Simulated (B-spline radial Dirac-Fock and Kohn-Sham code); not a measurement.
## Scattering functions of U⁷⁺

System: uranium as U⁷⁺, configuration [Xe] 4f14 5d10 6s2 6p5.

Input file task.json (cfg lists n, l and occupation; rrms is the nuclear radius in fm):

```json
{"items": [{
  "Z": 92,
  "q": 7,
  "cfg": [[1, 0, 2], [2, 0, 2], [2, 1, 6], [3, 0, 2], [3, 1, 6], [3, 2, 10], [4, 0, 2], [4, 1, 6], [4, 2, 10], [4, 3, 14], [5, 0, 2], [5, 1, 6], [5, 2, 10], [6, 0, 2], [6, 1, 5]],
  "A": 238,
  "rrms": 5.8571,
  "do": ["scatter"],
  "s": [0.0, 0.07, 0.09, 0.11, 0.13, 0.16, 0.2, 0.25, 0.31, 0.39, 0.48, 0.59, 0.73, 0.91, 1.13, 1.4, 1.73, 2.15, 2.66, 3.3, 4.09, 5.07, 6.29],
  "pz": [0, 0.1, 0.2, 0.3, 0.4, 0.5, 0.6, 0.8, 1.0, 1.2, 1.4, 1.6, 1.8, 2.0, 2.5, 3.0, 4.0, 5.0, 7.0, 10.0, 15.0, 20.0, 30.0, 40.0, 60.0, 100.0],
  "hv_scatter": [1000, 2000, 10000, 17479.3, 20000, 30000, 50000, 1000000]
}]}
```

Run with: `python xray_run.py task.json out`

Level of theory: configuration-average Dirac-Fock orbitals; a B-spline atomic structure program. f₀ is the Fourier transform of the spherical electron density, S the Waller-Hartree incoherent function, and s = sin θ/λ. The electron scattering factor follows from the Mott-Bethe formula f_e = 0.023934 Å⁻¹·(Z − f₀)/s².

```
s (Å⁻¹)      f₀       S  f_e (Å)
      0  85.000   0.000        –
   0.07  83.702   1.229   40.530
   0.09  82.889   1.964   26.922
   0.11  81.908   2.817   19.963
   0.13  80.780   3.758   15.890
   0.16  78.864   5.270   12.281
    0.2  76.013   7.366    9.566
   0.25  72.220   9.972    7.574
   0.31  67.686  12.964    6.056
   0.39  62.095  16.616    4.706
   0.48  56.605  20.227    3.677
   0.59  50.853  24.200    2.829
   0.73  44.646  28.936    2.127
   0.91  38.147  34.421    1.556
   1.13  31.993  39.987    1.125
    1.4  26.155  45.221    0.804
   1.73  20.791  50.340    0.569
   2.15  16.453  55.896    0.391
   2.66  13.623  61.499    0.265
    3.3  11.212  66.649    0.178
   4.09   8.551  70.802    0.119
   5.07   6.257  74.224    0.080
   6.29   4.907  77.114    0.053
```

f₀ starts at the number of electrons, 85, and has fallen to half at s ≈ 0.79 Å⁻¹. The sum of ⟨r²⟩ over the electrons is 36.83 bohr². For an ion f_e diverges as s goes to zero, because of the net charge.

Values without a named source are computed, but for edge energies of neutral atoms, which are taken from tables.
